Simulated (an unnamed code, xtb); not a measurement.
One start, two levels: C3H10Ga2 (intended: SMILES CC[CH]([GaH2])[GaH2]), torsions set: C1-C2-C3-Ga4 = -60 deg, H6-C1-C2-C3 = 0 deg, Ga5-C3-Ga4-H12 = -120 deg.

```xyz
15

C     -0.9707    -1.5936     0.1501
C      0.0976    -0.7707    -0.4803
C      0.4899     0.4383     0.3314
Ga    -1.1470     1.5961     0.5532
Ga     1.9170     1.4326    -0.6090
H     -1.2467    -1.1029     1.1220
H     -0.6490    -2.6257     0.4240
H     -1.8938    -1.5939    -0.4926
H      0.9957    -1.4080    -0.5957
H     -0.2104    -0.3870    -1.4716
H      0.8112     0.1356     1.3608
H     -1.6485     1.8901     2.0440
H     -2.2856     1.4935    -0.4779
H      2.3750     0.9053    -2.0858
H      3.3657     1.5904     0.2277
```
Charge 0, spin multiplicity 1.

With GFN2-xTB (xtb) the first stationary point (minimum) lies 19.3 kcal/mol below the start; the intended bonds are there; point group C1.

### Question
What does B3LYP (VWN5)/def2-TZVP, restricted in the unnamed code give from the same start?

### Answer
The same connectivity: the first stationary point (minimum) lies 31.0 kcal/mol below the start; the intended bonds are there; point group C1.
Distances (Å): C1–C2 1.531, C1–H6 1.093, C1–H7 1.093, C1–H8 1.095, C2–C3 1.540, C2–H9 1.096, C2–H10 1.094, C3–Ga4 1.985, C3–Ga5 1.989, C3–H11 1.100, Ga4–H12 1.575, Ga4–H13 1.578, Ga5–H14 1.576, Ga5–H15 1.575; angles (°): C2–C1–H6 111.0, C2–C1–H7 111.5, C2–C1–H8 111.2, H6–C1–H7 107.8, H6–C1–H8 107.6, H7–C1–H8 107.5, C1–C2–C3 113.6, C1–C2–H9 108.2, C1–C2–H10 109.0, C3–C2–H9 110.7, C3–C2–H10 109.6, H9–C2–H10 105.4, C2–C3–Ga4 114.8, C2–C3–Ga5 114.1 (the first ones only). The multiplicity was held at 1; other spin states were not compared, and one may lie lower. Bonds are judged by distance (1.2 times the sum of covalent radii, 1.32 for bridging hydrogen, 1.5 where pieces are held stiffly; atoms across a flat four-ring of two O, N, S or halogen bridges, and doubly bridged s-block atoms, are not joined).
